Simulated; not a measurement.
The mean radii <r> (bohr) of the occupied orbitals of an atom or ion are listed with their occupations. Method: scalar-relativistic Kohn-Sham, r2SCAN, spin-polarised, spherical densities, finite nucleus; meta-GGA in the generalised Kohn-Sham scheme; Fermi nuclear charge, rms radius of each element as measured or else 0.836 A^(1/3) + 0.57 fm; computed with a radial shooting solver on a logarithmic mesh with Libxc functionals.

| orbital | occ. | <r> |
|---|---|---|
| 1s up | 1 | 0.01343 |
| 1s down | 1 | 0.01343 |
| 2s up | 1 | 0.05568 |
| 2s down | 1 | 0.05568 |
| 2p up | 3 | 0.05179 |
| 2p down | 3 | 0.05178 |
| 3s up | 1 | 0.1348 |

Name the element and its charge. Open shells, if any, are filled with parallel spins first.

Answer. Z = 93, neptunium, charge +82: Np82+ in [Ne] 3s1. The 1s radius gives Z: for a bare nucleus <r> = (2 gamma + 1)/(2Z) with gamma = sqrt(1 - (Z/c)^2), 0.01327 bohr for Z = 93, and screening makes it slightly larger (0.01343 here). The occupations add up to 11, and the charge is Z minus that.

The calculation behind this took 0.09 s (wall time) on one thread (processor not recorded).
